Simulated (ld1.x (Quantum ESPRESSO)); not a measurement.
Pseudopotential generation for copper: RRKJ, PBE, fully relativistic.

| Property | Result |
| --- | --- |
| Element | copper |
| Generator | ld1.x (Quantum ESPRESSO) 7.5 |
| Type | norm-conserving RRKJ (Kleinman–Bylander form) |
| Functional | PBE |
| Relativity | fully relativistic |
| Frozen core | [Ne] |
| Valence charge | 19 |
| Reference configuration | 3s2 3p6 3d10 4s1 4p0 |
| Partial waves | 3s (bound): rc 1.15 bohr; 3d (bound): rc 1.25 bohr; 3p (bound): rc 1.20 bohr |
| Local potential | the p channel |
| Core correction | none |

Open shells are filled in proportion to 2j + 1 (rel_dist='average').

Occupied shells without a wave of their own: 4s. They enter only through the test configuration that unscreens the potential.

All-electron outer shells of the reference configuration (PBE, scalar-relativistic, ld1.x):

```tsv
shell	level (eV)	outermost node (bohr)	outermost maximum (bohr)
2s	-1062.47	0.07	0.20
2p	-916.98	–	0.16
3s	-114.70	0.29	0.61
3p	-72.14	0.26	0.62
3d	-5.04	–	0.60
4s	-4.61	0.89	2.27
4p	-0.70	0.97	3.65
```

Q: Tests: 3s2 3p6 3d10 4s0 4p0; 3s2 3p6 3d9 4s0 4p0; 3s2 3p6 3d8 4s0 4p0; 3s1 3p6 3d10 4s1 4p0; 3s2 3p5 3d10 4s1 4p0; 3s2 3p6 3d9 4s1 4p0; 3s2 3p6 3d7 4s0 4p0. Which has the largest error in its energy relative to the reference configuration, and how large is it?

A: 3s2 3p6 3d7 4s0 4p0, with -1303 meV (all-electron minus pseudo) on +128.21 eV.

A Bessel basis up to 400 Ry misses an occupied level by 3.31 Ry, so cutoffs and ghosts were not judged. The potential misses its own reference levels by up to 1.7 eV, so it is not fit for use.

Cost: the run behind this needed 2.5 s of wall time on one thread (processor not recorded).
